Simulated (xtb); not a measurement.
Cl₃Lu, charge +1, quartet, geometry from GFN2-xTB of the parent state (such geometries of metal compounds can be far from the true shape) (a state made from the parent by changing its charge; the spin is typed, not shown lowest).

Input for xtb:
```
$ xtb mol.xyz --gfn 1 --chrg 1 --uhf 3 --json

# file mol.xyz
4

Lu     0.11745897     0.35785999     0.22337050
Cl     1.81101761    -0.79670120    -0.87104379
Cl    -0.88627084    -1.35131577     1.43586369
Cl    -1.41531070     0.65342525    -1.49772024
```

Task: Give the partial charges in atom order at the level GFN1-xTB run with xtb.

Result: Lu1 0.80, Cl2 0.07, Cl3 0.07, Cl4 0.07

Task: What is the computed total energy (GFN1-xTB)?

Result: -13.1138 Eh
